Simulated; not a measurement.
# Nudged elastic band run: H5NOSiTe

Input:

```yaml
crystal:
  periodic: [false, false, false]
  atoms:
    - { symbol: "N", position_ang: [-0.574784, 1.343937, -0.014736] }
    - { symbol: Si, position_ang: [0.172128, -0.143519, 0.332635] }
    - { symbol: O, position_ang: [-0.763578, -1.118269, 1.280509] }
    - { symbol: Te, position_ang: [0.515369, -1.444679, -1.803961] }
    - { symbol: H, position_ang: [-1.329816, 1.414688, -0.668046] }
    - { symbol: H, position_ang: [-0.583968, 2.088757, 0.655402] }
    - { symbol: H, position_ang: [1.46051, 0.121348, 0.998423] }
    - { symbol: H, position_ang: [-0.420347, -1.932549, 1.613983] }
    - { symbol: H, position_ang: [1.612985, -0.376114, -2.411407] }
basis:
  gaussian: { orbitals: def2-SVP }
hamiltonian:
  xc: hf
neb:
  order_check: false
  images: 5
  f_tol: 0.05
  max_iterations: 60
  final_atoms:
    - { symbol: "N", position_ang: [-0.57544708, 1.345484, -0.01548217] }
    - { symbol: Si, position_ang: [0.17097262, -0.14283466, 0.33016819] }
    - { symbol: O, position_ang: [-0.76355064, -1.117722, 1.27959977] }
    - { symbol: Te, position_ang: [0.51182383, -1.44552719, -1.80516414] }
    - { symbol: H, position_ang: [-0.57733439, 2.09019121, 0.65502233] }
    - { symbol: H, position_ang: [-1.33934684, 1.41511736, -0.65855131] }
    - { symbol: H, position_ang: [1.46112777, 0.12209283, 0.99377999] }
    - { symbol: H, position_ang: [-0.41721243, -1.9306759, 1.61368116] }
    - { symbol: H, position_ang: [1.61746616, -0.38252564, -2.41025182] }
  initial_path:
    images:
      - { positions_ang: [[-0.574784, 1.343937, -0.014736], [0.172128, -0.143519, 0.332635], [-0.763578, -1.118269, 1.280509], [0.515369, -1.444679, -1.803961], [-1.329816, 1.414688, -0.668046], [-0.583968, 2.088757, 0.655402], [1.46051, 0.121348, 0.998423], [-0.420347, -1.932549, 1.613983], [1.612985, -0.376114, -2.411407]] }
      - { positions_ang: [[-0.51125364, 1.37117667, -0.01760128], [0.18119343, -0.14945823, 0.33184666], [-0.82398058, -1.07451251, 1.29409638], [0.54155306, -1.43624336, -1.79919042], [-1.23642103, 1.52132603, -0.18269023], [-0.72943034, 1.86830511, 0.14782149], [1.48061112, 0.06879776, 1.00865929], [-0.42755793, -1.90497198, 1.57900064], [1.61378491, -0.31081949, -2.37914053]] }
      - { positions_ang: [[-0.44772328, 1.39841633, -0.02046657], [0.19025886, -0.15539745, 0.33105833], [-0.88438316, -1.03075602, 1.30768377], [0.56773713, -1.42780771, -1.79441983], [-1.14302605, 1.62796407, 0.30266554], [-0.87489268, 1.64785322, -0.35975902], [1.50071224, 0.01624752, 1.01889557], [-0.43476886, -1.87739497, 1.54401827], [1.61458481, -0.24552499, -2.34687406]] }
      - { positions_ang: [[-0.38419292, 1.425656, -0.02333185], [0.19932429, -0.16133668, 0.33026999], [-0.94478574, -0.98699953, 1.32127115], [0.59392119, -1.41937207, -1.78964925], [-1.04963108, 1.7346021, 0.78802132], [-1.02035502, 1.42740133, -0.86733953], [1.52081335, -0.03630272, 1.02913186], [-0.44197979, -1.84981795, 1.50903591], [1.61538472, -0.18023048, -2.31460759]] }
      - { positions_ang: [[-0.44794431, 1.398932, -0.02071529], [0.18987373, -0.15516934, 0.33023606], [-0.88437404, -1.03057369, 1.30738069], [0.5665554, -1.42809044, -1.79482088], [-0.89219885, 1.8531318, 0.74368832], [-1.12668563, 1.42330667, -0.79774346], [1.50091816, 0.01649579, 1.0173479], [-0.433724, -1.8767706, 1.54391766], [1.61607853, -0.2476622, -2.346489]] }
      - { positions_ang: [[-0.51169569, 1.372208, -0.01809873], [0.18042318, -0.149002, 0.33020212], [-0.82396234, -1.07414784, 1.29349023], [0.53918962, -1.43680882, -1.79999251], [-0.73476662, 1.9716615, 0.69935532], [-1.23301624, 1.41921201, -0.72814738], [1.48102297, 0.06929431, 1.00556394], [-0.42546822, -1.90372325, 1.57879941], [1.61677235, -0.31509392, -2.37837041]] }
      - { positions_ang: [[-0.57544708, 1.345484, -0.01548217], [0.17097262, -0.14283466, 0.33016819], [-0.76355064, -1.117722, 1.27959977], [0.51182383, -1.44552719, -1.80516414], [-0.57733439, 2.09019121, 0.65502233], [-1.33934684, 1.41511736, -0.65855131], [1.46112777, 0.12209283, 0.99377999], [-0.41721243, -1.9306759, 1.61368116], [1.61746616, -0.38252564, -2.41025182]] }
```

Command:

```bash
$ dft run input.yaml --threads 1 --pin off --max-ram 2048MiB --backend cpu --events-out ev --progress --plain --runs-dir out
```

Output, in part (warnings, iteration lines, the closing report on the highest movable image, with atoms numbered from 0):

```
NEB end point (image 0): max|allowed force component| = 1.089e-2 eV/Å (the criterion of neb.relax_end_points is 1.000e-2)
NEB end point (image 6): max|allowed force component| = 1.408e-2 eV/Å (the criterion of neb.relax_end_points is 1.000e-2)
NEB iter   1: max|band force component| = 9.617e1 eV/Å  barrier→ = 20.2165 eV  barrier← = 20.2165 eV  Δτ_max = 0.1879 Å  (246 SCF iters)
NEB iter   2: max|band force component| = 4.521e1 eV/Å  barrier→ = 10.4714 eV  barrier← = 10.4714 eV  Δτ_max = 0.2000 Å  (172 SCF iters)
NEB iter   3: max|band force component| = 2.349e1 eV/Å  barrier→ = 5.4616 eV  barrier← = 5.4615 eV  Δτ_max = 0.1965 Å  (171 SCF iters)
NEB iter   4: max|band force component| = 1.060e1 eV/Å  barrier→ = 2.6660 eV  barrier← = 2.6660 eV  Δτ_max = 0.2000 Å  (166 SCF iters)
NEB iter   5: max|band force component| = 5.125e0 eV/Å  barrier→ = 1.3632 eV  barrier← = 1.3632 eV  Δτ_max = 0.1966 Å  (167 SCF iters)
NEB iter   6: max|band force component| = 3.990e0 eV/Å  barrier→ = 1.6468 eV  barrier← = 1.6468 eV  Δτ_max = 0.1971 Å  (174 SCF iters)
NEB iter   7: max|band force component| = 3.511e0 eV/Å  barrier→ = 0.8381 eV  barrier← = 0.8381 eV  Δτ_max = 0.2000 Å  (163 SCF iters)
NEB iter   8: max|band force component| = 3.837e0 eV/Å  barrier→ = 0.4591 eV  barrier← = 0.4591 eV  Δτ_max = 0.1010 Å  (169 SCF iters)
NEB iter   9: max|band force component| = 1.527e0 eV/Å  barrier→ = 0.1737 eV  barrier← = 0.1736 eV  Δτ_max = 0.2000 Å  (170 SCF iters)
NEB iter  10: max|band force component| = 1.468e0 eV/Å  barrier→ = 0.4136 eV  barrier← = 0.4136 eV  Δτ_max = 0.1032 Å  (170 SCF iters)
NEB iter  11: max|band force component| = 9.454e-1 eV/Å  barrier→ = 0.1092 eV  barrier← = 0.1091 eV  Δτ_max = 0.1009 Å  (170 SCF iters)
NEB iter  12: max|band force component| = 3.230e-1 eV/Å  barrier→ = 0.0724 eV  barrier← = 0.0724 eV  CI = image 2  Δτ_max = 0.2000 Å  (172 SCF iters)
NEB iter  13: max|band force component| = 3.686e-1 eV/Å  barrier→ = 0.0572 eV  barrier← = 0.0572 eV  CI = image 2  Δτ_max = 0.0999 Å  (171 SCF iters)
NEB iter  14: max|band force component| = 1.960e-1 eV/Å  barrier→ = 0.0504 eV  barrier← = 0.0504 eV  CI = image 2  Δτ_max = 0.1002 Å  (171 SCF iters)
NEB iter  15: max|band force component| = 1.493e-1 eV/Å  barrier→ = 0.0425 eV  barrier← = 0.0425 eV  CI = image 2  Δτ_max = 0.0999 Å  (169 SCF iters)
NEB iter  16: max|band force component| = 1.088e-1 eV/Å  barrier→ = 0.0416 eV  barrier← = 0.0415 eV  CI = image 2  Δτ_max = 0.1007 Å  (170 SCF iters)
NEB iter  17: max|band force component| = 1.210e-1 eV/Å  barrier→ = 0.0382 eV  barrier← = 0.0381 eV  CI = image 2  Δτ_max = 0.0503 Å  (164 SCF iters)
NEB iter  18: max|band force component| = 1.357e-1 eV/Å  barrier→ = 0.0345 eV  barrier← = 0.0344 eV  CI = image 2  Δτ_max = 0.0251 Å  (172 SCF iters)
NEB iter  19: max|band force component| = 1.059e-1 eV/Å  barrier→ = 0.0328 eV  barrier← = 0.0327 eV  CI = image 2  Δτ_max = 0.0250 Å  (173 SCF iters)
NEB iter  20: max|band force component| = 1.060e-1 eV/Å  barrier→ = 0.0323 eV  barrier← = 0.0323 eV  CI = image 2  Δτ_max = 0.0250 Å  (157 SCF iters)
NEB iter  21: max|band force component| = 9.895e-2 eV/Å  barrier→ = 0.0320 eV  barrier← = 0.0319 eV  CI = image 2  Δτ_max = 0.0500 Å  (151 SCF iters)
NEB iter  22: max|band force component| = 6.134e-2 eV/Å  barrier→ = 0.0313 eV  barrier← = 0.0312 eV  CI = image 2  Δτ_max = 0.0516 Å  (159 SCF iters)
NEB iter  23: max|band force component| = 5.116e-2 eV/Å  barrier→ = 0.0309 eV  barrier← = 0.0308 eV  CI = image 2  Δτ_max = 0.0592 Å  (145 SCF iters)
NEB iter  24: max|band force component| = 1.187e-1 eV/Å  barrier→ = 0.0307 eV  barrier← = 0.0307 eV  CI = image 2  Δτ_max = 0.0298 Å  (158 SCF iters)
NEB iter  25: max|band force component| = 1.197e-1 eV/Å  barrier→ = 0.0307 eV  barrier← = 0.0307 eV  CI = image 2  Δτ_max = 0.0148 Å  (150 SCF iters)
NEB iter  26: max|band force component| = 7.941e-2 eV/Å  barrier→ = 0.0308 eV  barrier← = 0.0308 eV  CI = image 2  Δτ_max = 0.0148 Å  (144 SCF iters)
NEB iter  27: max|band force component| = 3.185e-2 eV/Å  barrier→ = 0.0307 eV  barrier← = 0.0306 eV  CI = image 2  Δτ_max = 0.0000 Å  (335 SCF iters)
Total energy: -18722.69116113 eV, -688.0462094758 hartree
Atom 0 at    -0.756965     1.361023     0.234173 Å, force    -0.013767    -0.001766     0.000024 eV/Å
Atom 1 at     0.163068    -0.065021     0.316742 Å, force    -0.005086    -0.001687     0.008985 eV/Å
Atom 2 at    -0.624556    -1.070011     1.351961 Å, force     0.016261     0.001647    -0.015129 eV/Å
Atom 3 at     0.416313    -1.427936    -1.829586 Å, force     0.001145     0.000614     0.001307 eV/Å
Atom 4 at    -1.748155     1.341721     0.092868 Å, force     0.000743     0.006650     0.001025 eV/Å
Atom 5 at    -0.352675     2.231919    -0.047329 Å, force     0.006272    -0.005864    -0.001660 eV/Å
Atom 6 at     1.536331     0.296344     0.707613 Å, force     0.000100    -0.000991     0.001510 eV/Å
Atom 7 at    -0.403657    -1.988038     1.366453 Å, force    -0.006081     0.001075     0.006276 eV/Å
Atom 8 at     1.858795    -0.726401    -2.210094 Å, force     0.000413     0.000322    -0.002337 eV/Å
Dipole moment:     0.012803     0.213720     0.057159 e Å
```

It converged. Beside the main top the profile has a ripple of under 15 meV (maxima at images 2, 5), which may be a very shallow well or noise. A vibrational analysis at the climbing image gives one clearly imaginary mode, 62i cm⁻¹: a first-order saddle point.

Final band (atoms are numbered from 1 in the order of the input):

```json
{"image": "0", "path coordinate (Å)": "0.00", "energy (kJ/mol)": "0.0", "dihedral H5–N1–Si2–Te4 (°)": "42"}
{"image": "1", "path coordinate (Å)": "0.70", "energy (kJ/mol)": "2.1", "dihedral H5–N1–Si2–Te4 (°)": "57"}
{"image": "2", "path coordinate (Å)": "1.39", "energy (kJ/mol)": "3.0", "dihedral H5–N1–Si2–Te4 (°)": "69"}
{"image": "3", "path coordinate (Å)": "2.32", "energy (kJ/mol)": "1.7", "dihedral H5–N1–Si2–Te4 (°)": "93"}
{"image": "4", "path coordinate (Å)": "3.24", "energy (kJ/mol)": "1.5", "dihedral H5–N1–Si2–Te4 (°)": "151"}
{"image": "5", "path coordinate (Å)": "4.16", "energy (kJ/mol)": "2.8", "dihedral H5–N1–Si2–Te4 (°)": "164"}
{"image": "6", "path coordinate (Å)": "5.08", "energy (kJ/mol)": "0.0", "dihedral H5–N1–Si2–Te4 (°)": "-164"}
```

Run time: 4.8 min on 1 thread of Intel(R) Xeon(R) Platinum 8488C (Sapphire Rapids) (shared host), peak memory 0.22 GiB.
